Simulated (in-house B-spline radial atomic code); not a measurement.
## Rf²⁹⁺: [Xe] 4f14 5d7

Method: Dirac-Kohn-Sham BP86, spherical fractional occupations, Fermi nucleus of rms radius 5.95324 fm. Calculated with a radial B-spline atomic code at the basis-set limit.

Z_r = [3n² - l(l+1)]/(2<r>); Z_e = n√(-2ε); the last column is Slater's effective charge. Values are occupation-weighted means over j. An effective charge above Z reflects the relativistic contraction of the inner shells.

```tsv
shell	electrons	ε (eV)	<r> (bohr)	Z_r	Z_e	Slater
1s	2	-157960	0.01125	133.37	107.75	103.70
2s	2	-31653	0.04625	129.73	96.47	99.85
2p	6	-25950	0.04462	112.05	87.34	99.85
3s	2	-8897.1	0.1213	111.26	76.72	92.75
3p	6	-7325.3	0.1272	98.29	69.61	92.75
3d	10	-5888.8	0.1186	88.56	62.41	82.85
4s	2	-3001.1	0.2602	92.23	59.41	76.25
4p	6	-2478.1	0.2826	81.38	53.98	76.25
4d	10	-1948.2	0.2944	71.34	47.86	64.85
4f	14	-1481.1	0.2811	64.03	41.73	53.45
5s	2	-1277.8	0.5076	73.88	48.45	46.35
5p	6	-1091.6	0.559	65.29	44.79	46.35
5d	7	-891.93	0.6129	56.29	40.48	33.90
```

The least bound orbital is 5d5/2 at -882.2 eV, and it is also the most diffuse (<r> = 0.6197 bohr).

Spin-orbit splittings of the orbital energies (j = l + 1/2 above j = l - 1/2 when positive): 2p 7194 eV, 3p 1712 eV, 3d 318.1 eV, 4p 478.1 eV, 4d 83.33 eV, 4f 24.03 eV, 5p 144.6 eV, 5d 24.37 eV.

For the 1s electron the small component carries 17.1 % of the norm, the zero-frequency Breit interaction raises the level by 794.7 eV, self-energy by 590.8 eV, and vacuum polarisation lowers it by 180 eV.

The density falls to 0.001 bohr⁻³ at 1.46 bohr; Σ<r²> = 8.9428 bohr² gives, by the non-relativistic formula and without the paramagnetism of open shells, a Langevin diamagnetic susceptibility of -7.083×10⁻⁶ cm³/mol.

Cost: the calculation behind this needed 1.5 s (wall time) on one thread (processor not recorded).
